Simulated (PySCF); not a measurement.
Here is a job for PySCF.
```python
from pyscf import gto, scf, dft

mol = gto.M(
    atom='''
P     0.00000000    0.00000000   -2.95481322
P     0.00000000    0.00000000    0.98493774
''',
    basis='6-31g*',
    charge=1,
    spin=1,
    verbose=4,
)

mf = dft.UKS(mol)
mf.xc = 'pbe0'
mf.kernel()
mf.analyze()
```

Question: What does this run give for the nuclear repulsion energy, HOMO energy, number of basis functions, <S^2>, total energy?

Answer: 
The nuclear repulsion energy is 30.2214 Eh and the HOMO energy is -11.94 eV. The number of basis functions is 36 and the <S^2> is 0.752. The total energy is -681.7555 Eh.

The P–P bond of this P2+ cation is stretched to twice its relaxed length. There the unpaired electrons of the two separating atoms should couple to a doublet with strong spin polarisation of opposite sign on the atoms, which in UKS shows as an <S^2> well above 0.75. This run, started without broken spin symmetry, instead converged on a nearly spin-pure doublet with the spin shared equally, so a lower broken-symmetry solution is to be expected, and the total energy and HOMO aren't those of the ground state.
